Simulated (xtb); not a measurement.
xtb input (GFN2-xTB):

```bash
xtb mol.xyz --gfn 2 --sp --chrg -1 --uhf 1
```
mol.xyz:
```
2

Sn    -0.00000000    -0.00000000    -0.53882161
S      0.00000000     0.00000000     1.68381755
```

Output:

```
-----------------------------------------------------------
     |                   =====================                   |
     |                           x T B                           |
     |                   =====================                   |
     |                         S. Grimme                         |
     |          Mulliken Center for Theoretical Chemistry        |
     |                    University of Bonn                     |
      -----------------------------------------------------------

   xtb is free software: you can redistribute it and/or modify it under
   the terms of the GNU Lesser General Public License as published by
   the Free Software Foundation, either version 3 of the License, or
   (at your option) any later version.

   xtb is distributed in the hope that it will be useful,
   but WITHOUT ANY WARRANTY; without even the implied warranty of
   MERCHANTABILITY or FITNESS FOR A PARTICULAR PURPOSE.  See the
   GNU Lesser General Public License for more details.

   Cite this work as:
   * C. Bannwarth, E. Caldeweyher, S. Ehlert, A. Hansen, P. Pracht,
     J. Seibert, S. Spicher, S. Grimme, WIREs Comput. Mol. Sci., 2020, 11,
     e01493. DOI: 10.1002/wcms.1493

   for GFN2-xTB:
   * C. Bannwarth, S. Ehlert and S. Grimme., J. Chem. Theory Comput., 2019,
     15, 1652-1671. DOI: 10.1021/acs.jctc.8b01176
   for GFN1-xTB:
   * S. Grimme, C. Bannwarth, P. Shushkov, J. Chem. Theory Comput., 2017,
     13, 1989-2009. DOI: 10.1021/acs.jctc.7b00118
   for GFN0-xTB:
   * P. Pracht, E. Caldeweyher, S. Ehlert, S. Grimme, ChemRxiv, 2019, preprint.
     DOI: 10.26434/chemrxiv.8326202.v1
   for GFN-FF:
   * S. Spicher and S. Grimme, Angew. Chem. Int. Ed., 2020, 59, 15665-15673.
     DOI: 10.1002/anie.202004239

   for ALPB and GBSA implicit solvation:
   * S. Ehlert, M. Stahn, S. Spicher, S. Grimme, J. Chem. Theory Comput.,
     2021, 17, 4250-4261. DOI: 10.1021/acs.jctc.1c00471

   for ddCOSMO and CPCM-X implicit solvation:
   * M. Stahn, S. Ehlert, S. Grimme, J. Phys. Chem. A,
     2023, XX, XXXX-XXXX. DOI: 10.1021/acs.jpca.3c04382

   for DFT-D4:
   * E. Caldeweyher, C. Bannwarth and S. Grimme, J. Chem. Phys., 2017,
     147, 034112. DOI: 10.1063/1.4993215
   * E. Caldeweyher, S. Ehlert, A. Hansen, H. Neugebauer, S. Spicher,
     C. Bannwarth and S. Grimme, J. Chem. Phys., 2019, 150, 154122.
     DOI: 10.1063/1.5090222
   * E. Caldeweyher, J.-M. Mewes, S. Ehlert and S. Grimme, Phys. Chem. Chem. Phys.
     2020, 22, 8499-8512. DOI: 10.1039/D0CP00502A

   for sTDA-xTB:
   * S. Grimme and C. Bannwarth, J. Chem. Phys., 2016, 145, 054103.
     DOI: 10.1063/1.4959605

   in the mass-spec context:
   * V. Asgeirsson, C. Bauer and S. Grimme, Chem. Sci., 2017, 8, 4879.
[...]
         4        2.0000           -0.1310298              -3.5655
         5        2.0000           -0.1310298              -3.5655
         6        0.5000           -0.0217755              -0.5925 (HOMO)
         7        0.5000           -0.0217755              -0.5925 (LUMO)
         8                          0.1256891               3.4202
         9                          0.1876909               5.1073
        10                          0.1876909               5.1073
        11                          0.2367010               6.4410
       ...                                ...                  ...
        18                          0.7601792              20.6855
      -------------------------------------------------------------
                  HL-Gap            0.0000000 Eh            0.0000 eV
             Fermi-level           -0.0490891 Eh           -1.3358 eV

 SCC (total)                   0 d,  0 h,  0 min,  0.004 sec
 SCC setup                      ...        0 min,  0.000 sec (  3.418%)
 Dispersion                     ...        0 min,  0.000 sec (  1.639%)
 classical contributions        ...        0 min,  0.000 sec (  0.649%)
 integral evaluation            ...        0 min,  0.001 sec ( 18.962%)
 iterations                     ...        0 min,  0.002 sec ( 55.335%)
 molecular gradient             ...        0 min,  0.001 sec ( 16.595%)
 printout                       ...        0 min,  0.000 sec (  2.992%)

         :::::::::::::::::::::::::::::::::::::::::::::::::::::
         ::                     SUMMARY                     ::
         :::::::::::::::::::::::::::::::::::::::::::::::::::::
         :: total energy              -5.561517950877 Eh    ::
         :: gradient norm              0.069794250980 Eh/a0 ::
         :: HOMO-LUMO gap              0.000000000000 eV    ::
         ::.................................................::
         :: SCC energy                -5.572926061853 Eh    ::
         :: -> isotropic ES            0.143215296584 Eh    ::
         :: -> anisotropic ES         -0.000991038663 Eh    ::
         :: -> anisotropic XC          0.000002284451 Eh    ::
         :: -> dispersion             -0.001274295487 Eh    ::
         :: repulsion energy           0.011408110977 Eh    ::
         :: add. restraining           0.000000000000 Eh    ::
         :: total charge              -1.000000000000 e     ::
         :::::::::::::::::::::::::::::::::::::::::::::::::::::

           -------------------------------------------------
          |                Property Printout                |
           -------------------------------------------------

    * Orbital Energies and Occupations

         #    Occupation            Energy/Eh            Energy/eV
      -------------------------------------------------------------
         1        2.0000           -0.4671869             -12.7128
         2        2.0000           -0.4184252             -11.3859
         3        2.0000           -0.1409742              -3.8361
         4        2.0000           -0.1310298              -3.5655
         5        2.0000           -0.1310298              -3.5655
         6        0.5000           -0.0217755              -0.5925 (HOMO)
         7        0.5000           -0.0217755              -0.5925 (LUMO)
         8                          0.1256891               3.4202
         9                          0.1876909               5.1073
        10                          0.1876909               5.1073
        11                          0.2367010               6.4410
        12                          0.2367010               6.4410
        13                          0.2502700               6.8102
        14                          0.2502700               6.8102
Note: The following floating-point exceptions are signalling: IEEE_DENORMAL
normal termination of xtb
        15                          0.3078203               8.3762
        16                          0.3126489               8.5076
        17                          0.3126489               8.5076
        18                          0.7601792              20.6855
      -------------------------------------------------------------
                  HL-Gap            0.0000000 Eh            0.0000 eV
             Fermi-level           -0.0490891 Eh           -1.3358 eV

     #   Z          covCN         q      C6AA      α(0)
     1  50 Sn       0.890    -0.147   540.989    51.062
     2  16 S        0.890    -0.853   179.866    22.684

 Mol. C6AA /au·bohr⁶  :       1329.924405
 Mol. C8AA /au·bohr⁸  :     124472.290669
 Mol. α(0) /au        :         73.745878

Wiberg/Mayer (AO) data.
largest (>0.10) Wiberg bond orders for each atom

 ---------------------------------------------------------------------------
     #   Z sym  total        # sym  WBO       # sym  WBO       # sym  WBO
 ---------------------------------------------------------------------------
     1  50 Sn   1.654 --     2 S    1.654
     2  16 S    1.654 --     1 Sn   1.654
 ---------------------------------------------------------------------------

Topologies differ in total number of bonds
Writing topology from bond orders to xtbtopo.mol

molecular dipole:
                 x           y           z       tot (Debye)
 q only:        0.000       0.000      -2.564
   full:        0.000       0.000      -2.718       6.907
molecular quadrupole (traceless):
                xx          xy          yy          xz          yz          zz
 q only:        4.394       0.000       4.394       0.000       0.000      -8.789
  q+dip:        5.854       0.000       5.854       0.000      -0.000     -11.708
   full:        6.016      -0.000       6.016       0.000      -0.000     -12.032

           -------------------------------------------------
          | TOTAL ENERGY               -5.561517950877 Eh   |
          | GRADIENT NORM               0.069794250980 Eh/α |
          | HOMO-LUMO GAP               0.000000000000 eV   |
           -------------------------------------------------

------------------------------------------------------------------------
------------------------------------------------------------------------
 total:
 SCF:
```
